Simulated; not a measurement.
Md61+, configuration [Kr] 4d4 (the NIST ground configuration). All-electron calculation, scalar-relativistic Kohn-Sham, LDA (Slater exchange, VWN5 correlation), spin-polarised, spherical densities, finite nucleus; open shells are filled with parallel spins first (spin-orbit coupling, left out, can overturn this in heavy ions); Fermi nuclear charge, rms radius 5.89 fm (estimated from 0.836 A^(1/3) + 0.57 fm). Program: a radial shooting solver on a logarithmic mesh with Libxc functionals.

Radial electron density D(r) = 4 pi r^2 rho(r):

```
   r/bohr * D(r) (the largest magnitude, 203, reaches the edge; | marks zero)
 0.001967 |                   *
 0.002236 |                      *
 0.002541 |                         *
 0.002865 |                           *
 0.003256 |                              *
 0.003701 |                                 *
 0.004173 |                                   *
 0.004743 |                                     *
  0.00539 |                                       *
 0.006078 |                                        *
 0.006908 |                                        *
 0.007851 |                                        *
 0.008852 |                                       *
  0.01006 |                                      *
  0.01143 |                                    *
  0.01289 |                                   *
  0.01465 |                                   *
  0.01665 |                                   *
  0.01878 |                                     *
  0.02134 |                                        *
  0.02426 |                                            *
  0.02735 |                                                *
  0.03108 |                                                    *
  0.03533 |                                                      *
  0.03983 |                                                     *
  0.04527 |                                                  *
  0.05145 |                                              *
  0.05801 |                                          *
  0.06593 |                                         *
  0.07494 |                                          *
  0.08449 |                                              *
  0.09603 |                                                 *
   0.1091 |                                                 *
   0.1231 |                                            *
   0.1399 |                                    *
    0.159 |                           *
   0.1792 |                     *
   0.2037 |                  *
   0.2315 |                  *
    0.261 |                  *
   0.2967 |               *
   0.3372 |          *
   0.3802 |     *
   0.4321 |  *
   0.4911 |*
   0.5537 *
   0.6293 *
   0.7153 *
   0.8064 *
```

D(r) has 4 maxima, at r = 0.00702, 0.0365, 0.102, 0.237 bohr, and minima at 0.0148, 0.0659, 0.212 bohr, inside which lie 1.81, 10.69, 29.64 electrons.

Timing: the run behind this needed 0.21 s on one thread (processor not recorded).
